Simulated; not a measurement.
The numbers below are computed, except where a source is named.
Ionisation ladder of rhenium, from Re44+ to Re65+. Each ion is in the ground configuration listed by NIST, and IE = E(next ion) - E(this ion). Level of theory: Dirac Kohn-Sham, exchange-only PBE, spin-unpolarised, spherical densities, finite nucleus; open shells fill j = l - 1/2 first; Fermi nuclear charge, rms radius 5.3698 fm (a radial shooting solver on a logarithmic mesh with Libxc functionals).

species      configuration  IE, Delta-SCF (eV)  <r> HOMO (bohr)  IE, NIST (eV)       kind  error (eV)
Re44+    [Ar] 3d10 4s2 4p1              2306.2            0.382           2302     theory        +4.2
Re45+        [Ar] 3d10 4s2              2463.6            0.385           2450     theory       +13.6
Re46+        [Ar] 3d10 4s1              2523.4            0.383         2514.5  semi-emp.        +8.9
Re47+            [Ar] 3d10              4209.8            0.175           4214       exp.        -4.2
Re48+             [Ar] 3d9              4340.7            0.174           4335     theory        +5.7
Re49+             [Ar] 3d8              4473.0            0.172           4468     theory        +5.0
Re50+             [Ar] 3d7              4606.8            0.171           4609     theory        -2.2
Re51+             [Ar] 3d6              4742.0            0.170           4745     theory        -3.0
Re52+             [Ar] 3d5              4878.5            0.169           4877     theory        +1.5
Re53+             [Ar] 3d4              5099.4            0.163           5099     theory        +0.4
Re54+             [Ar] 3d3              5241.8            0.162           5236     theory        +5.8
Re55+             [Ar] 3d2              5385.5            0.161           5388     theory        -2.5
Re56+             [Ar] 3d1              5530.6            0.160           5528     theory        +2.6
Re57+                 [Ar]              5927.6            0.185           5919     theory        +8.6
Re58+         [Ne] 3s2 3p5              6053.3            0.184           6042     theory       +11.3
Re59+         [Ne] 3s2 3p4              6179.4            0.183           6176     theory        +3.4
Re60+         [Ne] 3s2 3p3              6305.9            0.182           6300     theory        +5.9
Re61+         [Ne] 3s2 3p2              6830.1            0.170           6810     theory       +20.1
Re62+         [Ne] 3s2 3p1              6965.7            0.169           6952     theory       +13.7
Re63+             [Ne] 3s2              7256.6            0.180           7230     theory       +26.6
Re64+             [Ne] 3s1              7382.1            0.179           7366     theory       +16.1
Re65+                 [Ne]             16107.3           0.0691          16080     theory       +27.3

Reference values: NIST Atomic Spectra Database (exp. = measured, semi-emp. = semi-empirical, theory = theoretical value adopted there). The ionisation energy per charge of the ion left behind rises most, in proportion, at Re65+ ([Ne]), from 113.57 to 244.05 eV. Spin polarisation and multiplet splitting are left out, so open shells lie too high by an amount that depends on their filling.

Beside tabulated values, note that spin-unpolarised runs miss the spin-polarisation part of the exchange energy of open shells.

Cost: 23 timed runs behind this needed 0.03 to 0.07 s of wall time each (median 0.05 s), on one thread (processor not recorded).
